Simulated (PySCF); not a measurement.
C7H15P.
Atom-mapped SMILES: `[CH3:1][CH2:2][CH2:3][P:4]1[CH2:5][CH:6]([CH3:7])[CH2:8]1` (hydrogens: H9, H10, H11 on C1; H12, H13 on C2; H14, H15 on C3; H16, H17 on C5; H18 on C6; H19, H20, H21 on C7; H22, H23 on C8)

The same species was optimised twice, with GFN2-xTB and with PBE0-D3(BJ)/def2-SVP (PySCF), and the same property calculations (PySCF, gas phase) were run on both structures.

| coordinate | GFN2-xTB | PBE0-D3(BJ)/def2-SVP | change |
| --- | --- | --- | --- |
| P4–C8 (Å) | 1.879 | 1.885 | +0.006 |
| P4–C5 (Å) | 1.878 | 1.883 | +0.005 |
| C3–P4 (Å) | 1.866 | 1.862 | -0.004 |
| C5–C6 (Å) | 1.539 | 1.543 | +0.004 |
| C6–C8 (Å) | 1.539 | 1.542 | +0.003 |
| C6–C7 (Å) | 1.520 | 1.517 | -0.003 |
| C1–C2 (Å) | 1.524 | 1.521 | -0.003 |
| C2–C3 (Å) | 1.525 | 1.524 | -0.001 |
| C5–C6–C7 (°) | 115.0 | 117.1 | +2.1 |
| C7–C6–C8 (°) | 115.0 | 117.0 | +2.0 |
| C3–P4–C5 (°) | 98.2 | 99.7 | +1.5 |
| C1–C2–C3 (°) | 111.7 | 113.2 | +1.5 |
| C2–C3–P4 (°) | 111.0 | 112.2 | +1.2 |
| C3–P4–C8 (°) | 98.9 | 100.0 | +1.1 |
| P4–C5–C6 (°) | 92.6 | 91.7 | -0.9 |
| P4–C8–C6 (°) | 92.6 | 91.7 | -0.9 |
| C1–C2–C3–P4 (°) | -179 | 177 | -4 |
| C2–C3–P4–C5 (°) | 164 | 162 | -2 |

Rotational constants: A = 3691, B = 815.0, C = 775.4 MHz (GFN2-xTB) against A = 3536, B = 815.0, C = 770.2 MHz (PBE0-D3(BJ)/def2-SVP). Point groups within 0.08 Å: C1 and C1.

On the GFN2-xTB structure: HOMO (eV) -6.30 [PBE0/pcSseg-1]; LUMO (eV) 0.87 [PBE0/pcSseg-1]; dipole (D) 1.44 [PBE0/pcSseg-1]; GIAO shielding of C1 (ppm) 167.5 [PBE0/pcSseg-1]; GIAO shielding of C2 (ppm) 162.8 [PBE0/pcSseg-1]; GIAO shielding of C3 (ppm) 149.2 [PBE0/pcSseg-1]; GIAO shielding of P4 (ppm) 352.9 [PBE0/pcSseg-1]; GIAO shielding of C5/C8 (mean) (ppm) 157.7 [PBE0/pcSseg-1]; GIAO shielding of C6 (ppm) 151.5 [PBE0/pcSseg-1]; GIAO shielding of C7 (ppm) 158.8 [PBE0/pcSseg-1].

What do these properties become on the PBE0-D3(BJ)/def2-SVP structure?

| property | level | on GFN2-xTB | on PBE0-D3(BJ)/def2-SVP | change |
| --- | --- | --- | --- | --- |
| HOMO (eV) | PBE0/pcSseg-1 | -6.30 | -6.27 | +0.03 |
| LUMO (eV) | PBE0/pcSseg-1 | 0.87 | 0.86 | -0.01 |
| dipole (D) | PBE0/pcSseg-1 | 1.44 | 1.44 | 0.00 |
| energy, GFN2-xTB geometry as zero (kcal/mol) | PBE0/pcSseg-1 | 0.0 | -1.0 | -1.0 |
| GIAO shielding of C1 (ppm) | PBE0/pcSseg-1 | 167.5 | 165.7 | -1.8 |
| GIAO shielding of C2 (ppm) | PBE0/pcSseg-1 | 162.8 | 161.6 | -1.2 |
| GIAO shielding of C3 (ppm) | PBE0/pcSseg-1 | 149.2 | 151.1 | +1.9 |
| GIAO shielding of P4 (ppm) | PBE0/pcSseg-1 | 352.9 | 338.7 | -14.2 |
| GIAO shielding of C5/C8 (mean) (ppm) | PBE0/pcSseg-1 | 157.7 | 155.9 | -1.8 |
| GIAO shielding of C6 (ppm) | PBE0/pcSseg-1 | 151.5 | 148.1 | -3.4 |
| GIAO shielding of C7 (ppm) | PBE0/pcSseg-1 | 158.8 | 158.0 | -0.8 |

The heavy atoms differ by 0.069 Å rms after alignment. Among bonds between heavy atoms P4–C5 and P4–C8 change most and about equally (+0.005 to +0.006 Å). Changes are differences of the printed values. Neither structure is proved a minimum here.

The values belong to the conformer `[CH3:1][CH2:2][CH2:3][P:4]1[CH2:5][CH:6]([CH3:7])[CH2:8]1`: C1–C2–C3–P4 177°, C2–C3–P4–C5 162°.

Wall time of the runs with 23 atoms in the input: PBE0/pcSseg-1 NMR shielding (2 runs), 49 s to 1.8 min each; PBE0-D3(BJ)/def2-SVP geometry optimisation, 2.5 min. They ran on one thread of Arm Neoverse V1 (where recorded). Each time covers all that its run computed. Some hosts were shared with other jobs.
